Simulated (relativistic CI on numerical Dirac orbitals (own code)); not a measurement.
# Inner-shell lines of Tm55+

Calculated at this level of theory: Dirac-Coulomb-Breit CI, KLI orbitals optimised for each configuration, a model potential for QED, valence Slater integrals scaled by 0.85 (own radial code, finite nucleus).

CI space (outside the closed core 1s2 2s2): 2p6 3s2 3p2, 2p5 3s2 3p2 3d, 2p5 3s2 3p2 4s, 2p5 3s2 3p2 4d, 2p5 3s 3p3 4s, 2p6 3s 3p3. Levels of other configurations are missing.

The table holds the strongest lines. The upper levels have an inner-shell vacancy. Auger decay, open to those above the ionisation limit, is not computed, and radiative decays to configurations outside the model are missing too. Absolute energies can be off by a few tenths of a per cent, and at this charge the scaling can make term splittings too narrow, so close lines can change order. LS names give the leading component, which can be well under half, for lower levels too. Brackets number the levels in order of energy.

```tsv
E (eV)	Upper	Lower	A (s⁻¹)	gA (s⁻¹)
7675.4	2p5 3s2 3p2 3d 3F°_3 [67]	2p6 3s2 3p2 1D_2 [3]	3.35e+14	2.34e+15
7676.2	2p5 3s2 3p2 3d 3D°_3 [104]	2p6 3s2 3p2 3P_2 [6]	6.32e+14	4.42e+15
7679.5	2p5 3s2 3p2 3d 3P°_2 [66]	2p6 3s2 3p2 3P_1 [2]	6.54e+14	3.27e+15
7687.3	2p5 3s2 3p2 3d 3D°_1 [23]	2p6 3s2 3p2 3P_0 [1]	1.91e+15	5.73e+15
7691.0	2p5 3s2 3p2 3d 1F°_3 [72]	2p6 3s2 3p2 1D_2 [3]	1.35e+15	9.42e+15
7692.4	2p5 3s2 3p2 3d 3D°_3 [111]	2p6 3s2 3p2 3P_2 [6]	9.30e+14	6.51e+15
7693.2	2p5 3s2 3p2 3d 1D°_2 [74]	2p6 3s2 3p2 1D_2 [3]	1.78e+15	8.89e+15
7693.6	2p5 3s2 3p2 3d 3D°_2 [70]	2p6 3s2 3p2 3P_1 [2]	1.01e+15	5.03e+15
7694.7	2p5 3s2 3p2 3d 1P°_1 [115]	2p6 3s2 3p2 1S_0 [7]	1.89e+15	5.66e+15
7694.8	2p5 3s2 3p2 3d 3D°_1 [71]	2p6 3s2 3p2 3P_1 [2]	1.62e+15	4.86e+15
7696.2	2p5 3s2 3p2 3d 1P°_1 [75]	2p6 3s2 3p2 1D_2 [3]	1.76e+15	5.28e+15
7698.0	2p5 3s2 3p2 3d 3P°_2 [112]	2p6 3s2 3p2 3P_2 [6]	1.12e+15	5.60e+15
7701.8	2p5 3s2 3p2 3d 3P°_2 [113]	2p6 3s2 3p2 3P_2 [6]	5.95e+14	2.97e+15
7702.4	2p5 3s2 3p2 3d 3P°_1 [114]	2p6 3s2 3p2 3P_2 [6]	1.75e+15	5.26e+15
7713.5	2p5 3s2 3p2 3d 3D°_3 [116]	2p6 3s2 3p2 3P_2 [6]	3.43e+14	2.40e+15
8599.1	2p5 3s2 3p2 3d 3D°_2 [127]	2p6 3s2 3p2 1D_2 [3]	3.85e+14	1.92e+15
8602.3	2p5 3s2 3p2 3d 3D°_1 [126]	2p6 3s2 3p2 3P_1 [2]	9.44e+14	2.83e+15
8602.5	2p5 3s2 3p2 3d 1F°_3 [129]	2p6 3s2 3p2 1D_2 [3]	8.24e+14	5.77e+15
8606.8	2p5 3s2 3p2 3d 3D°_2 [127]	2p6 3s2 3p2 3P_1 [2]	5.71e+14	2.85e+15
8610.4	2p5 3s2 3p2 3d 3D°_1 [119]	2p6 3s2 3p2 3P_0 [1]	1.20e+15	3.59e+15
8612.2	2p5 3s2 3p2 3d 3F°_2 [157]	2p6 3s2 3p2 3P_2 [6]	7.80e+14	3.90e+15
8614.1	2p5 3s2 3p2 3d 3D°_1 [158]	2p6 3s2 3p2 3P_2 [6]	1.10e+15	3.29e+15
8615.9	2p5 3s2 3p2 3d 3P°_2 [130]	2p6 3s2 3p2 1D_2 [3]	4.65e+14	2.32e+15
8617.9	2p5 3s2 3p2 3d 3D°_1 [161]	2p6 3s2 3p2 1S_0 [7]	1.06e+15	3.17e+15
8619.2	2p5 3s2 3p2 3d 3D°_3 [159]	2p6 3s2 3p2 3P_2 [6]	1.15e+15	8.04e+15
8619.7	2p5 3s2 3p2 3d 3P°_1 [131]	2p6 3s2 3p2 1D_2 [3]	1.13e+15	3.38e+15
8623.6	2p5 3s2 3p2 3d 3P°_2 [130]	2p6 3s2 3p2 3P_1 [2]	5.44e+14	2.72e+15
8628.3	2p5 3s2 3p2 3d 3F°_3 [133]	2p6 3s2 3p2 1D_2 [3]	3.30e+14	2.31e+15
9932.0	2p5 3s2 3p2 4d 3D°_1 [195]	2p6 3s2 3p2 3P_0 [1]	6.89e+14	2.07e+15
9937.4	2p5 3s2 3p2 4d 3D°_3 [339]	2p6 3s2 3p2 3P_2 [6]	3.96e+14	2.77e+15
9938.7	2p5 3s2 3p2 4d 1F°_3 [268]	2p6 3s2 3p2 1D_2 [3]	3.70e+14	2.59e+15
9940.5	2p5 3s2 3p2 4d 3P°_2 [340]	2p6 3s2 3p2 3P_2 [6]	5.14e+14	2.57e+15
9941.9	2p5 3s2 3p2 4d 3P°_1 [341]	2p6 3s2 3p2 3P_2 [6]	6.13e+14	1.84e+15
10910.2	2p5 3s2 3p2 4d 3P°_2 [453]	2p6 3s2 3p2 3P_2 [6]	4.03e+14	2.01e+15
10911.0	2p5 3s2 3p2 4d 3D°_3 [455]	2p6 3s2 3p2 3P_2 [6]	4.14e+14	2.90e+15
```

Time and hardware: the run behind this took 2.1 s (wall time) on one thread (processor not recorded).
